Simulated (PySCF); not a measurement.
A species of formula C3H9In has this rotational fingerprint, computed with PySCF 2.14.0, PBE0-D3(BJ)/def2-SVP geometry optimisation, gas phase, def2 core potentials past Kr:

- Rotational constants: A = 20143, B = 1263, C = 1242 MHz
- Dipole components: |μa| = 0.75 D, |μb| = 0.28 D, |μc| = 0.00 D
- Inertial defect: -18.39 u·Å²
- κ: -1.00

Problem. Which structure is it? (One computed conformer of each.)
A. InH2(iPr), `[H][In]([H])[CH](C)C`
B. InMe3 (`[CH3][In]([CH3])[CH3]`)
C. InH2(nPr), `C(C)[CH2][InH2]`

Solution. C. It is [H][In]([H])[CH2]CC. The candidates at the same level (rigid rotor, commonest isotopes):

```csv
SMILES,A (MHz),B (MHz),C (MHz),μa (D),μb (D),μc (D),Δ (u·Å²),point group,rotor
[CH3][In]([CH3])[CH3],4167,4114,2154,0.01,0.02,0.01,-9.51,near C3h,–
[H][In]([H])[CH](C)C,7525,2082,1773,0.77,0.00,0.30,-24.84,near Cs,asymmetric top
[H][In]([H])[CH2]CC,20143,1263,1242,0.75,0.28,0.00,-18.39,near Cs,–
```

`[CH3][In]([CH3])[CH3]` has B 226 % too high; `[H][In]([H])[CH](C)C` has B 65 % too high. No structure here is proved a minimum.

Run times: 3 timed runs behind this (PBE0-D3(BJ)/def2-SVP geometry optimisation; inputs of 13 atoms) needed 27 to 31 s of wall time each, on one thread of Arm Neoverse V2 (where recorded). Some hosts were shared with other jobs, which can slow a run.
